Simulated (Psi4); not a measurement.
Here is a job for Psi4.
```
memory 2 GB

molecule mol {
0 2
C     0.600860    1.813513    0.015565
C     0.616104    0.514451    0.003281
C    -0.565259   -0.355802   -0.001915
C    -0.487699   -1.678902   -0.014584
H    -0.112541    2.604878    0.024841
H     1.560762   -0.020559   -0.004168
H    -1.522082    0.147586    0.005267
H     0.459133   -2.193767   -0.021848
H    -1.369306   -2.297694   -0.018172
}

set {
  basis pcseg-1
  reference uhf
  puream true
}

energy('mp2')
print_variables()
```

Problem. What does this run give for the SCF-reference <S^2>, total energy, MP2 correlation energy, nuclear repulsion energy?

Solution. 
```json
{
 "SCF-reference <S^2>": "1.182",
 "total_energy": "-154.7258 Eh",
 "MP2 correlation energy": "-0.4855 Eh",
 "nuclear_repulsion_energy": "97.4332 Eh"
}
```

These values belong to the state on which the SCF converged, which isn't shown to be the lowest.
